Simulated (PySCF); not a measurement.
C3H6Cl, charge +1, singlet, geometry from GFN2-xTB (a state made from the parent by changing its charge); B3LYP/def2-SVP (PySCF).

Here is a job for PySCF.
```python
from pyscf import gto, scf, dft

mol = gto.Mole()
mol.atom = '''
    C    -1.071758    0.225920   -1.229936
    C     0.054529    0.086966   -0.323989
    C     1.412490    0.314716   -0.785672
    Cl   -0.211583   -0.335076    1.249406
    H    -1.380084    1.280808   -1.237211
    H    -0.795852   -0.000967   -2.260317
    H    -1.947086   -0.341819   -0.918726
    H     1.809226   -0.634569   -1.172192
    H     2.091259    0.617041    0.010546
    H     1.447885    1.010173   -1.624420
'''
mol.basis = 'def2-svp'
mol.charge = 1
mol.spin = 0
mol.verbose = 4
mol.build()

mf = dft.RKS(mol)
mf.xc = 'b3lyp'
mf.kernel()
```

Q: What does PySCF print? Leave out banner, timings and long lists.

A: 
```
PySCF version 2.14.0

[INPUT] verbose = 4
[INPUT] num. atoms = 10
[INPUT] num. electrons = 40
[INPUT] charge = 1
[INPUT] spin (= nelec alpha-beta = 2S) = 0
[INPUT] symmetry False subgroup None
[INPUT] Mole.unit = angstrom
[INPUT] Symbol           X                Y                Z      unit          X                Y                Z       unit  Magmom
[INPUT]  1 C     -1.071758000000   0.225920000000  -1.229936000000 AA   -2.025329091812   0.426926926062  -2.324242190743 Bohr   0.0
[INPUT]  2 C      0.054529000000   0.086966000000  -0.323989000000 AA    0.103044875846   0.164341922149  -0.612250477372 Bohr   0.0
[INPUT]  3 C      1.412490000000   0.314716000000  -0.785672000000 AA    2.669219253687   0.594727047019  -1.484704903739 Bohr   0.0
[INPUT]  4 Cl    -0.211583000000  -0.335076000000   1.249406000000 AA   -0.399833922614  -0.633201870915   2.361035158388 Bohr   0.0
[INPUT]  5 H     -1.380084000000   1.280808000000  -1.237211000000 AA   -2.607980788894   2.420376338152  -2.337989948299 Bohr   0.0
[INPUT]  6 H     -0.795852000000  -0.000967000000  -2.260317000000 AA   -1.503942315687  -0.001827365162  -4.271380084699 Bohr   0.0
[INPUT]  7 H     -1.947086000000  -0.341819000000  -0.918726000000 AA   -3.679459280975  -0.645944294173  -1.736140523517 Bohr   0.0
[INPUT]  8 H      1.809226000000  -0.634569000000  -1.172192000000 AA    3.418941637442  -1.199161617139  -2.215121845406 Bohr   0.0
[INPUT]  9 H      2.091259000000   0.617041000000   0.010546000000 AA    3.951906765532   1.166038497628   0.019929051710 Bohr   0.0
[INPUT] 10 H      1.447885000000   1.010173000000  -1.624420000000 AA    2.736106109866   1.908950308430  -3.069708911266 Bohr   0.0

nuclear repulsion = 159.899459681602
number of shells = 44
number of NR pGTOs = 150
number of NR cGTOs = 90
basis = def2-svp
ecp = {}

******** <class 'pyscf.dft.rks.RKS'> ********
method = RKS
initial guess = minao
damping factor = 0
level_shift factor = 0
DIIS = <class 'pyscf.scf.diis.CDIIS'>
diis_start_cycle = 1
diis_space = 8
diis_damp = 0
SCF conv_tol = 1e-09
SCF conv_tol_grad = None
SCF max_cycles = 50
direct_scf = True
direct_scf_tol = 1e-13
XC library pyscf.dft.libxc version 7.1.2
    S. Lehtola, C. Steigemann, M. J. T. Oliveira, and M. A. L. Marques,  SoftwareX 7, 1–5 (2018)
XC functionals = b3lyp
    P. J. Stephens, F. J. Devlin, C. F. Chabalowski, and M. J. Frisch,  J. Phys. Chem. 98, 11623 (1994)
radial grids:
    Treutler-Ahlrichs [JCP 102, 346 (1995); DOI:10.1063/1.469408] (M4) radial grids

becke partition: Becke, JCP 88, 2547 (1988); DOI:10.1063/1.454033
pruning grids: <function nwchem_prune>
grids dens level: 3
symmetrized grids: False
atomic radii adjust function: <function treutler_atomic_radii_adjust>
small_rho_cutoff = 0
Set gradient conv threshold to 3.16228e-05
Initial guess from minao.
tot grids = 120088
init E= -578.215348673938
  HOMO = -0.349314360048437  LUMO = -0.146349432787668  gap/eV = 5.52296
cycle= 1 E= -577.546606807082  delta_E= 0.669  |g|= 0.462  |ddm|= 3.12
  HOMO = -0.557693719007458  LUMO = -0.412221307460509  gap/eV = 3.95851
cycle= 2 E= -577.456678758933  delta_E= 0.0899  |g|= 0.774  |ddm|= 1.15
  HOMO = -0.557547703657354  LUMO = -0.342915472080645  gap/eV = 5.84044
cycle= 3 E= -577.599644125681  delta_E= -0.143  |g|= 0.0939  |ddm|= 0.721
  HOMO = -0.548403283651166  LUMO = -0.346204431167831  gap/eV = 5.50211
cycle= 4 E= -577.601778275262  delta_E= -0.00213  |g|= 0.031  |ddm|= 0.136
  HOMO = -0.550689301608267  LUMO = -0.34360988274676  gap/eV = 5.63492
cycle= 5 E= -577.602058219971  delta_E= -0.00028  |g|= 0.00307  |ddm|= 0.0452
  HOMO = -0.550168008147413  LUMO = -0.343422609497579  gap/eV = 5.62583
cycle= 6 E= -577.602061552934  delta_E= -3.33e-06  |g|= 0.000523  |ddm|= 0.00586
  HOMO = -0.550303780941007  LUMO = -0.34353511526378  gap/eV = 5.62646
cycle= 7 E= -577.602061623012  delta_E= -7.01e-08  |g|= 0.00015  |ddm|= 0.000849
  HOMO = -0.550269865449992  LUMO = -0.343518443496324  gap/eV = 5.62599
cycle= 8 E= -577.602061628872  delta_E= -5.86e-09  |g|= 2.11e-05  |ddm|= 0.000197
  HOMO = -0.550274318898121  LUMO = -0.343521506639768  gap/eV = 5.62603
cycle= 9 E= -577.602061628997  delta_E= -1.25e-10  |g|= 4.04e-06  |ddm|= 2.76e-05
  HOMO = -0.550274354223719  LUMO = -0.343521937037183  gap/eV = 5.62602
Extra cycle  E= -577.602061628998  delta_E= -1.25e-12  |g|= 3.73e-06  |ddm|= 8.03e-06
converged SCF energy = -577.602061628998
```
